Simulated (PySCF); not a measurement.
A PySCF script (with the pyscf-properties extension) for the NMR shieldings of SMILES N#[C][GeH2][CH2][O][GeH2][C](=O)O, C₃H₇Ge₂NO₃, on a GFN2-xTB geometry:

```python
import basis_set_exchange as bse
import numpy as np
from pyscf import gto, dft
from pyscf.prop import nmr

atoms = """
N    -0.808622    2.739012    0.363966
C    -1.320662    1.747537    0.104535
Ge   -2.120886    0.048269   -0.277089
C    -0.733167   -1.374389   -0.375102
O    -0.061337   -1.482462    0.865912
Ge    1.652736   -1.059999    1.058650
C     1.679784    0.775498    0.257750
O     1.501009    0.967567   -0.914390
O     1.726413    1.710143    1.183909
H    -2.886979    0.246016   -1.555733
H    -3.069918   -0.157967    0.867411
H    -1.223973   -2.331492   -0.585291
H    -0.052520   -1.162023   -1.204413
H     1.770566   -1.175891    2.547558
H     2.444990   -2.074988    0.253869
H     1.494967    2.594113    0.833240
"""
names = dict.fromkeys(["N", "C", "Ge", "O", "H"], "pcSseg-1")
basis = {el: gto.basis.parse(bse.get_basis(n, elements=[el], fmt="nwchem")) for el, n in names.items()}
mol = gto.M(atom=atoms, basis=basis, charge=0, verbose=0)
mf = dft.RKS(mol, xc="PBE0")
mf.grids.level = 2
mf.grids.alignment = dft.numint.BLKSIZE   # the property module wants whole blocks of grid points
mf.conv_tol = 1e-9
mf.kernel()

calc = nmr.RKS(mf)   # GIAO
C = mf.mo_coeff
Co = C[:, mf.mo_occ > 0]
resp = mf.gen_response(singlet=True, hermi=2)
def vind(x):   # induced exchange potential for any number of trial vectors
    d = np.einsum("pi,xij,qj->xpq", C, 2 * x.reshape(-1, C.shape[1], Co.shape[1]), Co, optimize=True)
    return np.einsum("xpq,pi,qj->xij", resp(d - d.transpose(0, 2, 1)), C, Co, optimize=True).ravel()
mo1, _ = nmr.rhf.solve_mo1(calc, with_cphf=vind)
sigma = calc.kernel(mo1)
for i, s in enumerate(sigma):   # ppm
    print("%2d %-2s %9.2f" % (i, mol.atom_pure_symbol(i), np.trace(s) / 3))
```

Q: What does it print?

A: 
```
 0 N     -89.82
 1 C      58.00
 2 Ge   1547.24
 3 C     123.29
 4 O     340.56
 5 Ge   1398.08
 6 C       5.03
 7 O    -169.59
 8 O      84.80
 9 H      27.48
10 H      27.43
11 H      27.17
12 H      26.70
13 H      26.46
14 H      26.44
15 H      23.70
```

These numbers come from an equivalent density-fitted implementation of the same equations, which agrees with the script to about 0.01 ppm for H and up to a few tenths of a ppm for heavy atoms, so last digits may differ.

Relativistic effects, spin–orbit coupling among them, are left out; they matter for Ge and for the light atoms bonded to it.

Size and cost of the density-fitted run: 236 basis functions, 48 s wall time on 1 thread of an Arm Neoverse V2, shared host; peak memory 1.1 GiB.
